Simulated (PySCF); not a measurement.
Caution: the highest occupied level lies above zero, a sign of self-interaction error and of too few diffuse functions.

Cartesian coordinates (Å):
SMILES: O=[CH][Al-][OH]
```xyz
6

O     -1.0430     0.7460     0.7912
C     -1.1250    -0.0876    -0.1396
Al     0.4831    -0.7323    -1.0820
O      1.9935    -0.0391    -0.5024
H     -2.1367    -0.4645    -0.4318
H      1.8281     0.5775     0.2167
```
Charge -1, spin multiplicity 3.

Task: Estimate the highest occupied spin orbital and total energy that PBE0-D3(BJ)/def2-TZVPD (PySCF) returns for this input.

Result: 
The highest occupied spin orbital comes out as 0.74 eV and the total energy is -11754.66 eV.
